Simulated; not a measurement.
Reactions of CH4FNSi, SMILES `N=C(F)[SiH3]`.

Calculated with an electronic-structure code (gas phase, PBE0-D4/def2-TZVP geometries, no zero-point term in ΔE). CBS: MP2 limit from def2 TZ/QZ plus the TZ coupled-cluster correction, frozen cores. This one scheme is used for every species. Elements past krypton have def2 core potentials. For Sn outer-core shells are correlated without core-valence functions, which leaves a few kJ/mol of doubt a bond. One conformer a species, not always the lowest. Close contacts that the SMILES don't draw, and that count in the energies: O···B 1.68 Å in `BCO`.

(1) Order these by ΔE at CCSD(T)/CBS, lowest first. (Best estimate.)
A. `N=C(F)[SiH3]` + `O[SiH3]` → `N=C([SiH3])O[SiH3]` + H–F
B. `N=C(F)[SiH3]` + `C=NC(=C)F` → `C=N/C(F)=C/[SiH3]` + `N=CF`
C. `N=C(F)[SiH3]` + `[OH][SnH2][OH]` → `[OH][SnH2][O][SiH3]` + `N=CF`
D. `N=C(F)[SiH3]` + H₂O → `N=C(O)F` + SiH₄
E. `N=C(F)[SiH3]` + `NCF` → `FCN[SiH3]` + `N=CF`
F. `N=C(F)[SiH3]` + `OBN[SiH3]` → `OBN([SiH3])[SiH3]` + `N=CF`
G. `N=C(F)[SiH3]` + `BCO` → `BCO[SiH3]` + `N=CF`

Largest T1 diagnostic: 0.014, for `N=C([SiH3])O[SiH3]`.

Results:

(1) C (-114.2 kJ/mol), G (-94.3 kJ/mol), F (-58.5 kJ/mol), E (-49.3 kJ/mol), A (-30.2 kJ/mol), B (-14.1 kJ/mol), D (+9.4 kJ/mol).

Wall-clock times of runs on species here (2 to 13 atoms): PBE0-D4/def2-TZVP relaxation (18 runs), 0.76 to 53 s each; PBE0-D4/def2-TZVP vibrational analysis (15 runs), 0.8 s to 3.1 min each. They ran on 2 to 4 threads of various Arm Neoverse and Intel Xeon processors (where recorded). Some hosts were shared, and the program was a development build.
